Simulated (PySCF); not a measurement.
Spectroscopy problems

In vacuum, single conformer, fast rotation and ring inversion assumed for equivalent nuclei, relativity neglected. GIAO PBE0/pcSseg-1 shieldings; coordinates at the GFN2-xTB level; PySCF 2.14.0 with density-fitted response routines.

Scale: ¹H (31.72 ppm), ¹³C (186.93 ppm) vs TMS (reference shieldings calculated alike). Splittings of carbon signals by F and P are missing where no couplings were computed. Where no couplings were computed, multiplicities follow the n + 1 count of equivalent neighbours, and m marks all less simple cases (inequivalent or close neighbours, rings, F or P nearby). Shifts are as computed. Against solution values, carbons near 30 ppm lie about +3 ppm off and those near 130 ppm about +5 ppm. Of 1211 compounds with measured shifts, 218 miss one by over three times the rms of a fit or turn the order of signals round; such compounds aren't used in these exercises.

**Question.** C$_{8}$H$_{9}$N. ¹H NMR (400 MHz, computed): δ 7.71 (d, 1H), 7.51 (m, 1H), 7.40 (d, 1H), 7.37 (s, 1H), 7.29 (d, 1H), 6.68 (d, 1H), 2.54 (s, 3H). ¹³C{¹H} NMR (computed): δ 157.4 (C), 153.8 (CH2), 144.3 (C), 134.8 (CH), 131.7 (CH), 130.3 (CH), 117.3 (CH), 24.1 (CH3). What is it?

**Answer.** `C=Nc1cccc(C)c1`. Rings plus π bonds: 5 (1 ring in the answer). 8 carbon signals for 8 carbons: no two carbons are equivalent. Carbon types of the structure: 2 × C, 4 × CH, 1 × CH2, 1 × CH3, which accounts for all hydrogens. δC 157.4: aromatic carbon bearing nitrogen; σ withdrawal by the attached heteroatom moves it downfield of the ring CH carbons. δC 153.8: C=N carbon. δC 144.3: substituted aromatic carbon. δC 134.8, 131.7, 130.3, 117.3: aromatic CH.

The data come from this structure; uniqueness wasn't tested.

**Question.** C$_{8}$H$_{7}$FP$_{2}$. ¹H NMR (300 MHz, computed): δ 8.39 (m, 1H), 3.82 (s, 1H), 3.14 (m, 2H), 1.35 (t, 3H). ¹³C{¹H} NMR (computed): δ 256.4 (C), 190.6 (C), 160.2 (C), 144.2 (CH), 100.1 (CH), 91.2 (C), 40.1 (CH2), 25.8 (CH3). Give a structure.

**Answer.** `InChI=1S/C8H7FP2/c1-3-6-5-7(4-2)11-8(9)10-6/h1,5H,4H2,2H3`. 8 carbon signals for 8 carbons: no two carbons are equivalent. Carbon types of the structure: 4 × C, 2 × CH, 1 × CH2, 1 × CH3, which accounts for all hydrogens. δC 256.4: aromatic carbon bearing fluorine; the electronegative substituent deshields the carbon that carries it. δC 190.6, 160.2: substituted aromatic carbon. δC 100.1: terminal alkyne carbon; the triple bond shields along its axis, which puts it between sp3 and sp2 carbons. δC 91.2: alkyne carbon; the triple bond shields along its axis, which puts it between sp3 and sp2 carbons.

The shifts were computed for this structure.

Cost: of two timed runs behind this (PBE0/pcSseg-1 NMR shielding; inputs of 18 atoms), the shorter took 30 s of wall time and the longer 92 s, on one thread of AMD EPYC 7R43 (where recorded). Some hosts were shared with other jobs.
